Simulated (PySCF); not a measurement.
**¹⁷O chemical shifts**

PySCF 2.14 calculation with structure optimised with GFN2-xTB and GIAO PBE0/pcSseg-1 shieldings; no relativistic terms, isolated molecule, fast rotation and ring inversion assumed for equivalent nuclei, single conformer.

Shieldings were converted by a linear fit to measured shifts: ¹⁷O (scatter 10.7 ppm rms, 12.2 ppm with the 3 outliers that the fit left out vs liquid water, solution or neat liquid). Occasional misses reach two or three times the rms, and more in compound classes unlike the fitted ones.

(1) Give the ¹⁷O shifts of `CC#CC[Si@@H](C)OC`, `C[C@@H](CO)[Si@](C)(O)[SiH2]N`, `C[Si]1(C)C[C@@H](CF)CO1`.

(2) Match the shifts 808.0, 575.0, -6.7 ppm to `C=C(C)[C@@]1(CO)C[SiH2]1`, `C=C[C@@](C)(C=O)C[SiH3]`, `C=C(C)[Si](C)(C)C=O`.

Answers

(1) 
```tsv
compound	environment	δ (ppm)
CC#CC[Si@@H](C)OC	oxygen bonded to C, Si	-27.7
[CH3:1][C@@H:2]([CH2:3][OH:4])[Si@:5]([CH3:6])([OH:7])[SiH2:8][NH2:9]	O4: alcohol oxygen	4.5
[CH3:1][C@@H:2]([CH2:3][OH:4])[Si@:5]([CH3:6])([OH:7])[SiH2:8][NH2:9]	O7: oxygen bonded to Si, H	-26.9
C[Si]1(C)C[C@@H](CF)CO1	oxygen bonded to C, Si, in a 5-membered ring	7.5
```

(2) 808.0: C=C(C)[Si](C)(C)C=O (carbonyl oxygen); 575.0: C=C[C@@](C)(C=O)C[SiH3] (aldehyde oxygen); -6.7: C=C(C)[C@@]1(CO)C[SiH2]1 (alcohol oxygen).

Time and hardware: 6 timed runs behind this (PBE0/pcSseg-1 NMR shielding; inputs of 20 to 24 atoms) took 55 s to 2.2 min of wall time each (median 80 s), on one thread of Arm Neoverse N1 or Arm Neoverse V1. The hosts were shared with other jobs, which can slow a run.
